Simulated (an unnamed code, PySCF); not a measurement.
Molecule: CH5O2Sn, charge 0, multiplicity 2. It need not be the lowest isomer of its formula. 
Geometry from a B3LYP-D3(BJ)/def2-TZVP (unnamed code) optimisation:
SMILES: [CH3][Sn]([OH])[OH]
```xyz
9

C      2.0569    -0.3476    -0.1798
Sn    -0.1507    -0.2220    -0.1603
O     -0.4485     1.6478    -0.7696
O     -0.7734    -0.0234     1.7360
H      2.3964     0.0652    -1.1266
H      2.3733     0.2704     0.6590
H      2.3756    -1.3790    -0.0585
H     -1.1673     2.0795    -0.2931
H     -1.0096    -0.8445     2.1801
```
Charge 0, spin multiplicity 2.

Wanted: atomisation energy (electronic, to ground-state atoms), in kcal/mol. Valence correlation only, unless marked. Open shells are spin-unrestricted. Spin-orbit coupling is left out. Frozen are the shells of the preceding noble gas and the d and f shells that filled before the atom's block. In def2 rows, elements after Kr have scalar-relativistic effective core potentials. STO-3G rows are all-electron and non-relativistic. The coupled-cluster limit lacks core correlation, which all-electron functionals hold. Basis-set limits of correlation are two-point, X^-3; Hartree-Fock from the larger set. The bracket is a focal-point correction in the basis named.

| level | program | atomisation energy (kcal/mol) |
|---|---|---|
| HF/def2-TZVPD | PySCF | 497.4 |
| BLYP-D4/def2-TZVPD | unnamed code + dftd4 | 737.3 |
| BLYP/def2-TZVPD | unnamed code | 729.2 |
| revPBE-D4/def2-TZVPD | unnamed code + dftd4 | 727.8 |

Task: Predict the RI-MP2/CBS(def2-TZVPP,def2-QZVPP)+[CCSD(T)-MP2]/def2-TZVPP result (unnamed code).

Result: 738.2 kcal/mol, so revPBE-D4/def2-TZVPD differs from it by -10.4 kcal/mol.
